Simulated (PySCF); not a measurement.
All values below come from PBE0-D4/def2-TZVP // PBE0-D4/def2-SVP (PySCF). Isolated molecules, 0 K electronic values unless said otherwise. One relaxed conformer stands for a flexible species; it need not be the lowest. Delta-SCF ions had no search for a lower state. 

Reference species (SMILES): `B` (neutral, multiplicity 1).

The LUMO is -1.97 eV and the HOMO comes out as -9.88 eV. The vertical ionisation energy (Delta-SCF) is 12.98 eV and the HOMO–LUMO gap is 7.92 eV.

Changed species: `BN(C)C` (H–B–N–C torsion 0°) (2 of 3 N(CH3)2 replaced by H; the reference has 3 of 3 N(CH3)2 replaced by H).

Question: What does the change do to the LUMO, HOMO, vertical ionisation energy (Delta-SCF) and HOMO–LUMO gap?

Answer: the LUMO increases by 2.10 eV, to 0.13 eV; the HOMO increases by 2.45 eV, to -7.43 eV; the vertical ionisation energy (Delta-SCF) decreases by 3.46 eV, to 9.52 eV; the HOMO–LUMO gap decreases by 0.36 eV, to 7.56 eV.
